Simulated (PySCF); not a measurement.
Mapped SMILES: `[F:1]/[CH:2]=[CH:3]\[SiH2:4][O:5][SiH3:6]` (H(Xn): hydrogen on atom n).

Geometry: PBE0-D3(BJ)/def2-SVP; GIAO shifts from PySCF 2.14.0 with density-fitted response routines, gas phase, non-relativistic, averaged over equivalent atoms.

At CAM-B3LYP/pcSseg-1 (151 basis functions, 20 s wall time on 1 thread of an Arm Neoverse V1, shared host):
```tsv
atoms	δ (ppm)
F1	-76.1
C2	172.5
C3	111.6
Si4	-32.5
Si6	-41.9
O5	5.1
H(C2)	6.90
H(Si4)	5.29
H(Si6)	4.90
H(C3)	4.79
```

δ = σ(ref) − σ, references computed at the same level: CFCl3 for ¹⁹F (σref 189.10); TMS for ¹³C (σref 182.45), ²⁹Si (σref 343.41), ¹H (σref 31.33); ¹⁷O (σref 338.55) against H2O.

Q: Estimate the result of repeating the calculation with PBE0/def2-TZVP.

A: 
```tsv
atoms	δ at PBE0/def2-TZVP	change
F1	-81.1	-5.0
C2	168.4	-4.1
C3	106.3	-5.3
Si4	-31.2	+1.3
Si6	-41.5	+0.4
O5	16.8	+11.7
H(C2)	7.07	+0.17
H(Si4)	5.66	+0.37
H(Si6)	5.30	+0.40
H(C3)	4.94	+0.15
```

Scale: ¹⁹F (σ = 178.85 ppm) vs CFCl3; TMS for ¹³C (σ = 186.65 ppm), ²⁹Si (σ = 331.56 ppm), ¹H (σ = 31.48 ppm); H2O for ¹⁷O (σ = 332.57 ppm) (reference shieldings calculated alike).

The largest change is at O5 (oxygen bonded to 2 Si). Cost: 240 basis functions, 28 s wall time on 1 thread of an Arm Neoverse V1, shared host.

Unscaled 19F shifts against computed CFCl3 carry errors that often reach 10 to 50 ppm. Experimental scales use liquid or dissolved standards, which lie at an offset from isolated H2O (liquid H2O: subtract about 36 ppm).
